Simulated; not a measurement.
Consider the redistribution: `F[SiH2]N[SiH2]Cl` + `CB(O)O` → `OB(O)[SiH2]F` + `CN[SiH2]Cl`.

Isolated molecules relaxed with PBE0-D4/def2-TZVP; ΔE leaves out vibrations. CBS: MP2 limit from def2 TZ/QZ plus the TZ coupled-cluster correction, frozen cores. This one scheme is used for every species. Functionals use def2-TZVPP. Each species was taken in one conformer, which may not be the lowest.

`F[SiH2]N[SiH2]Cl`:

Z-matrix (Å, degrees):
```
Si
N 1 1.713
F 1 1.598 2 112.4
H 1 1.479 2 109.3 3 117.5
H 1 1.478 2 107.9 3 -118.1
Si 2 1.716 1 128.2 3 91.8
H 2 1.012 1 115.8 3 -78.8
Cl 6 2.058 2 112.8 1 -95.8
H 6 1.477 2 107.7 1 22.8
H 6 1.479 2 109.9 1 146.2
```

`CB(O)O`:

Cartesian coordinates in Å:
```
C 0.169 0.243 -1.207
B -0.048 -0.086 0.309
O -1.307 0.048 0.832
O 1.033 -0.474 1.055
H -0.728 0.053 -1.798
H 0.405 1.307 -1.317
H 1.007 -0.314 -1.629
H -1.389 -0.138 1.770
H 0.858 -0.639 1.984
```

`OB(O)[SiH2]F`:

```xyz
9

O     0.461    0.871    1.530
B     0.358    0.612    0.193
O     0.925    1.483   -0.676
Si   -0.569   -1.039   -0.557
F    -1.402   -0.685   -1.882
H     0.010    0.243    2.096
H     1.344    2.230   -0.233
H     0.402   -2.111   -0.907
H    -1.528   -1.604    0.436
```

`CN[SiH2]Cl`:

```xyz
10

C     1.230    0.471    0.508
N     0.255    0.306   -0.552
Si   -1.129   -0.668   -0.419
Cl   -2.566    0.037    0.901
H     0.988    1.292    1.192
H     2.227    0.648    0.094
H     1.282   -0.446    1.099
H     0.220    1.083   -1.194
H    -1.775   -0.733   -1.747
H    -0.733   -1.990    0.117
```

```json
{"level": "LDA (SPW92)", "ΔE (eV)": "1.73"}
{"level": "BHLYP-D4", "ΔE (eV)": "1.91"}
{"level": "ωB97M-V", "ΔE (eV)": "1.90"}
{"level": "r2SCAN", "ΔE (eV)": "1.86"}
{"level": "LC-ωPBE", "ΔE (eV)": "1.80"}
{"level": "MP2/def2-SVP", "ΔE (eV)": "1.85"}
{"level": "MP2/def2-TZVPP", "ΔE (eV)": "1.98"}
{"level": "SCS-MP2/def2-QZVPP", "ΔE (eV)": "1.93"}
```

Task: What does CCSD(T)/CBS give? (An estimate is asked.)

Result: The calculation gave: +1.90 eV. The listed levels differ from it by -0.17, 0.01, 0.00, -0.04, -0.10, -0.05, 0.08, 0.03 eV.

Largest T1 diagnostic among the species: 0.013.

From r2SCAN to r2SCAN0 (25 % exact exchange), in def2-TZVPP and without D4, ΔE moves by +0.04 eV. Leaving LDA and LC-ωPBE aside and taking each functional with its dispersion term where it has one, the values, not all of them listed here, spread over 0.25 eV, from revPBE-D4 to BHLYP-D4. LDA lies +0.06 eV from PBE without D4. At CCSD(T), def2-SVP lies −0.16 eV from the extrapolated value and def2-TZVPP −0.02 eV.

CCSD(T)/CBS has its own doubt, a few kJ/mol and more with outer-core shells, so smaller differences from it don't rank the levels.

Wall-clock times of runs on species here (9 to 10 atoms): revPBE-D4/def2-TZVPP single point (4 runs), 1.8 to 2.5 s each on 2 to 4 threads; LC-wPBE/def2-TZVPP single point (2 runs), 2.8 to 3.6 s each on 2 threads; CCSD(T)/def2-SVP single point (4 runs), 3.3 to 5.5 s each on 2 to 4 threads; CCSD(T)/def2-QZVPP single point, 10 s on one NVIDIA H100 GPU, with 2 threads; PBE0-D4/def2-TZVP relaxation (4 runs), 29 to 83 s each on 2 to 4 threads; PBE0-D4/def2-TZVP vibrational analysis (4 runs), 1.9 to 3.3 min each on 2 to 4 threads. The processor was Intel Xeon Platinum 8259CL (where recorded). Some hosts and some GPUs were shared, so the times are rough. The program was a development build.
